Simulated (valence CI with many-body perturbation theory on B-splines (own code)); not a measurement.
## Rf LXXII in brief

Level of theory: relativistic CI+MBPT: five valence electrons over a frozen Dirac-Fock core [Ar] 3d10, a basis of 9 s, 9 p, 8 d, 6 f, 3 g, 1 h functions for each j, with the one-electron correlation potential Σ1 (screened to all orders), the two-electron term Σ2, the three-electron term Σ3, Breit, model QED; selected single and double excitations, second order for the rest, scaled by the run's own slope (own B-spline code, finite nucleus).

No measured spectrum was set against this ion. As an estimate, large intervals hold to a few tenths of a per cent, small ones and those within an open d or f shell to about a per cent. Among the levels kept, up to 690 cm⁻¹ of a level comes from second order outside the variational space, and about a tenth of that is noise between levels of different J, which matters for small intervals.

Levels are named by their leading jj configuration (3d3/2^4 stands for four electrons in 3d with j = 3/2), which in mixed levels can hold well under half, so a name can repeat and another be missing.

Rates and lifetimes use the calculated energies. Strong lines usually hold to 10 to 20 %, long lifetimes can be off by a factor of two.

Question: What is the ground level?

Answer: (4s^2 4p1/2^2 4p3/2) J=3/2, composition 49 % 4s2 4p3 2P° + 28 % 4s2 4p3 2D° + 23 % 4s2 4p3 4S°, g = 1.329.

Question: Where does the other parity begin?

Answer: At (4s^2 4p1/2^2 4d3/2) J=3/2, 266.6 eV.

Question: Name the longest-lived excited levels whose lifetime is computed, and their main decay.

Answer: (4s^2 4p1/2 4p3/2 4d5/2) J=9/2 at 995.6 eV lives 2.44 ns, mostly by E1 to (4s^2 4p1/2^2 4f7/2) J=7/2; (4s^2 4p1/2 4p3/2^2) J=5/2 at 612.0 eV lives 852 ps, mostly by E1 to (4s^2 4p1/2^2 4d3/2) J=3/2; (4s^2 4p1/2 4p3/2^2) J=1/2 at 623.6 eV lives 768 ps, mostly by M1 to (4s^2 4p1/2^2 4p3/2) J=3/2.

Question: What are the static dipole polarisabilities of the lowest levels?

Answer: (4s^2 4p1/2^2 4p3/2) J=3/2 0.00483 (tensor 0.00019) bohr³, of which the core gives 0.000385.

Question: How well does LS coupling describe the low levels?

Answer: Among the lowest 20 levels the leading LS term, summed over configurations, holds 55 % on average. For single configurations the figures are 54 % in LS and 98 % in jj coupling. Terms mix most in the J = 5/2 level at 396.8 eV, where the leading one holds 36 %.

Question: What is the ionisation energy?

Answer: 5393.2 eV; NIST lists 5390 ± 60 eV (theoretical).

Question: Among levels below 1122.7 eV, which E1 lines absorb most strongly from the ground level?

Answer: to (4s^2 4p1/2 4p3/2 4d3/2) J=5/2 at 1.375 nm, f = 0.894; to (4s^2 4p1/2 4p3/2 4d3/2) J=3/2 at 1.369 nm, f = 0.872; to (4s 4p1/2^2 4p3/2^2) J=3/2 at 1.514 nm, f = 0.365.

Timing: the run behind this took 58 s (wall time) on one thread of Arm Neoverse V2. The host was shared with other jobs.
